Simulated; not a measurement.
`N#CCOCF` + `OC(F)[SiH3]` → `N#COC(F)[SiH3]` + `COCF`  (substitution at a C–C bond)

Computed with an electronic-structure code on PBE0-D4/def2-TZVP structures; ΔE is electronic, products minus reactants. CCSD(T)/CBS adds triple-zeta CCSD(T) − MP2 to the extrapolated MP2 energy (def2 sets, frozen cores). Functionals use def2-TZVPP. Each species was taken in one conformer, which may not be the lowest.

```csv
level,ΔE (kcal/mol)
PBE0-D4,15.0
MP2/CBS(def2),17.6
```

What does CCSD(T)/CBS give? (Estimate.)

Computed: +17.0 kcal/mol. The listed levels differ from it by -2.0, 0.6 kcal/mol.

Largest T1 diagnostic among the species: 0.014.

From PBE to PBE0 (25 % exact exchange), in def2-TZVPP and without D4, ΔE moves by +1.0 kcal/mol.

CCSD(T)/CBS has its own doubt, a few kJ/mol and more with outer-core shells, so smaller differences from it don't rank the levels.

Wall times of runs on species here: CCSD(T)/def2-TZVPP single point (4 runs), 43 s to 4 min each. They ran on 2 to 4 threads of Arm Neoverse V1 or Arm Neoverse V2. Shared hosts; development build.
